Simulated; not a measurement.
Reaction (cleavage of the B–Si bond): `C=C[SiH2]B(O)Cl` + NH₃ → `NB(O)Cl` + `C=C[SiH3]`

Isolated molecules relaxed with PBE0-D4/def2-TZVP; ΔE leaves out vibrations. CCSD(T)/CBS adds triple-zeta CCSD(T) − MP2 to the extrapolated MP2 energy (def2 sets, frozen cores). This one scheme is used for every species. Functionals use def2-TZVPP. B3LYP here is the variant with VWN-RPA as its local correlation; programs differ in this. One conformer a species, not always the lowest.

```json
{"level": "r2SCAN-D4", "ΔE (kcal/mol)": "-31.4"}
{"level": "B3LYP-D4", "ΔE (kcal/mol)": "-31.5"}
{"level": "ωB97M-V", "ΔE (kcal/mol)": "-32.3"}
{"level": "PBE", "ΔE (kcal/mol)": "-29.4"}
{"level": "PBE0", "ΔE (kcal/mol)": "-31.3"}
{"level": "B3LYP", "ΔE (kcal/mol)": "-33.3"}
{"level": "HF/CBS(def2)", "ΔE (kcal/mol)": "-37.7"}
{"level": "CCSD/CBS(def2)", "ΔE (kcal/mol)": "-31.7"}
```

Task: What does CCSD(T)/CBS give? (An estimate is asked.)

Result: the program gave: -30.6 kcal/mol. The listed levels differ from it by -0.8, -0.9, -1.7, 1.2, -0.7, -2.7, -7.1, -1.1 kcal/mol.

Largest T1 diagnostic among the species: 0.013.

The D4 term adds +1.8 kcal/mol with B3LYP and +1.1 kcal/mol with PBE0; it sums over pairs of atoms, weighted by their polarisabilities, and B3LYP, whose exchange is more repulsive, gets the larger term. From PBE to PBE0 (25 % exact exchange), in def2-TZVPP and without D4, ΔE moves by −1.9 kcal/mol.

CCSD(T)/CBS has its own doubt, a few kJ/mol and more with outer-core shells, so smaller differences from it don't rank the levels.

Wall-clock times of runs on species here (4 to 12 atoms): PBE0-D4/def2-TZVPP single point (4 runs), 0.46 to 4.8 s each on 2 to 4 threads; r2SCAN-D4/def2-TZVPP single point (4 runs), 1.4 to 7 s each on 2 to 4 threads; PBE0-D4/def2-TZVP relaxation (4 runs), 2.4 to 85 s each on 2 to 4 threads; PBE0-D4/def2-TZVP vibrational analysis (3 runs), 7.5 to 65 s each on 2 threads. They ran on AMD EPYC 7R13 or Arm Neoverse V1 (where recorded). Some hosts were shared, and the program was a development build.
